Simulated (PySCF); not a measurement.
²⁹Si chemical shifts

[PySCF 2.14: geometry from GFN2-xTB; shielding tensors at PBE0/pcSseg-1 (GIAO); fast rotation and ring inversion assumed for equivalent nuclei; single conformer; no relativistic terms; no solvent]

Shieldings were converted by a linear fit to measured shifts: ²⁹Si: δ = 279.94 − 0.822σ (rms 8.9 ppm, 72 shifts, 25.8 ppm with the 6 outliers that the fit left out vs TMS, solution or neat liquid). A few per cent of atoms miss by over 2 rms, more outside the fitted compound classes.

Give the ²⁹Si shifts of `C=CCN([SiH3])[SiH3]`, `C#C[Si]([SiH3])([SiH3])O[SiH3]`, `C#C[Si@@H](O)[SiH]([SiH3])[SiH3]`, `P[Si@H]1CCC[SiH2]N[SiH2]1`, `[SiH3]C#C[SiH2][SiH2]O[SiH3]`, `O=CC[SiH]1[SiH2][SiH2][SiH2]1`, `C=C[Si@@](C)(N)[SiH3]`, `C#CC[SiH2]C`, `P[Si@H]1CCCN[SiH2][SiH2]1`, `CN[Si@H](P)c1ccccn1`, `CC(C)N[SiH2]N[SiH2]S`.

Answers


```json
{"compound": "C=CCN([SiH3])[SiH3]", "environment": "silicon bonded to N, 3 H (×2)", "δ (ppm)": "-45.7"}
{"compound": "[CH:1]#[C:2][Si:3]([SiH3:4])([SiH3:5])[O:6][SiH3:7]", "environment": "Si3: silicon bonded to C, O, 2 Si", "δ (ppm)": "-24.6"}
{"compound": "[CH:1]#[C:2][Si:3]([SiH3:4])([SiH3:5])[O:6][SiH3:7]", "environment": "Si7: silicon bonded to O, 3 H", "δ (ppm)": "-44.3"}
{"compound": "[CH:1]#[C:2][Si:3]([SiH3:4])([SiH3:5])[O:6][SiH3:7]", "environment": "Si4/5: silicon bonded to Si, 3 H (×2)", "δ (ppm)": "-99.3"}
{"compound": "[CH:1]#[C:2][Si@@H:3]([OH:4])[SiH:5]([SiH3:6])[SiH3:7]", "environment": "Si3: silicon bonded to C, O, Si, H", "δ (ppm)": "-29.0"}
{"compound": "[CH:1]#[C:2][Si@@H:3]([OH:4])[SiH:5]([SiH3:6])[SiH3:7]", "environment": "Si6: silicon bonded to Si, 3 H", "δ (ppm)": "-98.9"}
{"compound": "[CH:1]#[C:2][Si@@H:3]([OH:4])[SiH:5]([SiH3:6])[SiH3:7]", "environment": "Si7: silicon bonded to Si, 3 H", "δ (ppm)": "-100.8"}
{"compound": "[CH:1]#[C:2][Si@@H:3]([OH:4])[SiH:5]([SiH3:6])[SiH3:7]", "environment": "Si5: silicon bonded to 3 Si, H", "δ (ppm)": "-125.5"}
{"compound": "[PH2:1][Si@H:2]1[CH2:3][CH2:4][CH2:5][SiH2:6][NH:7][SiH2:8]1", "environment": "Si6: silicon bonded to C, N, 2 H, in a 7-membered ring", "δ (ppm)": "-23.8"}
{"compound": "[PH2:1][Si@H:2]1[CH2:3][CH2:4][CH2:5][SiH2:6][NH:7][SiH2:8]1", "environment": "Si8: silicon bonded to N, Si, 2 H, in a 7-membered ring", "δ (ppm)": "-45.0"}
{"compound": "[PH2:1][Si@H:2]1[CH2:3][CH2:4][CH2:5][SiH2:6][NH:7][SiH2:8]1", "environment": "Si2: silicon bonded to C, P, Si, H, in a 7-membered ring", "δ (ppm)": "-51.4"}
{"compound": "[SiH3:1][C:2]#[C:3][SiH2:4][SiH2:5][O:6][SiH3:7]", "environment": "Si5: silicon bonded to O, Si, 2 H", "δ (ppm)": "-32.1"}
{"compound": "[SiH3:1][C:2]#[C:3][SiH2:4][SiH2:5][O:6][SiH3:7]", "environment": "Si7: silicon bonded to O, 3 H", "δ (ppm)": "-40.9"}
{"compound": "[SiH3:1][C:2]#[C:3][SiH2:4][SiH2:5][O:6][SiH3:7]", "environment": "Si1: silicon bonded to C, 3 H", "δ (ppm)": "-88.8"}
{"compound": "[SiH3:1][C:2]#[C:3][SiH2:4][SiH2:5][O:6][SiH3:7]", "environment": "Si4: silicon bonded to C, Si, 2 H", "δ (ppm)": "-95.0"}
{"compound": "[O:1]=[CH:2][CH2:3][SiH:4]1[SiH2:5][SiH2:6][SiH2:7]1", "environment": "Si4: silicon bonded to C, 2 Si, H, in a 4-membered ring", "δ (ppm)": "-36.5"}
{"compound": "[O:1]=[CH:2][CH2:3][SiH:4]1[SiH2:5][SiH2:6][SiH2:7]1", "environment": "Si5/7: silicon bonded to 2 Si, 2 H, in a 4-membered ring (×2)", "δ (ppm)": "-76.3"}
{"compound": "[O:1]=[CH:2][CH2:3][SiH:4]1[SiH2:5][SiH2:6][SiH2:7]1", "environment": "Si6: silicon bonded to 2 Si, 2 H, in a 4-membered ring", "δ (ppm)": "-83.3"}
{"compound": "[CH2:1]=[CH:2][Si@@:3]([CH3:4])([NH2:5])[SiH3:6]", "environment": "Si3: silicon bonded to 2 C, N, Si", "δ (ppm)": "-21.9"}
{"compound": "[CH2:1]=[CH:2][Si@@:3]([CH3:4])([NH2:5])[SiH3:6]", "environment": "Si6: silicon bonded to Si, 3 H", "δ (ppm)": "-104.1"}
{"compound": "C#CC[SiH2]C", "environment": "silicon bonded to 2 C, 2 H", "δ (ppm)": "-40.6"}
{"compound": "[PH2:1][Si@H:2]1[CH2:3][CH2:4][CH2:5][NH:6][SiH2:7][SiH2:8]1", "environment": "Si2: silicon bonded to C, P, Si, H, in a 7-membered ring", "δ (ppm)": "-42.5"}
{"compound": "[PH2:1][Si@H:2]1[CH2:3][CH2:4][CH2:5][NH:6][SiH2:7][SiH2:8]1", "environment": "Si7: silicon bonded to N, Si, 2 H, in a 7-membered ring", "δ (ppm)": "-49.4"}
{"compound": "[PH2:1][Si@H:2]1[CH2:3][CH2:4][CH2:5][NH:6][SiH2:7][SiH2:8]1", "environment": "Si8: silicon bonded to 2 Si, 2 H, in a 7-membered ring", "δ (ppm)": "-93.1"}
{"compound": "CN[Si@H](P)c1ccccn1", "environment": "silicon bonded to C, N, P, H", "δ (ppm)": "-25.7"}
{"compound": "[CH3:1][CH:2]([CH3:3])[NH:4][SiH2:5][NH:6][SiH2:7][SH:8]", "environment": "Si7: silicon bonded to N, S, 2 H", "δ (ppm)": "-31.3"}
{"compound": "[CH3:1][CH:2]([CH3:3])[NH:4][SiH2:5][NH:6][SiH2:7][SH:8]", "environment": "Si5: silicon bonded to 2 N, 2 H", "δ (ppm)": "-41.2"}
```

Timing: 11 timed runs behind this (PBE0/pcSseg-1 NMR shielding; inputs of 13 to 22 atoms) took 10 s to 1.7 min of wall time each (median 64 s), on one thread of Arm Neoverse N1 or Arm Neoverse V1. The hosts were shared with other jobs, which can slow a run.
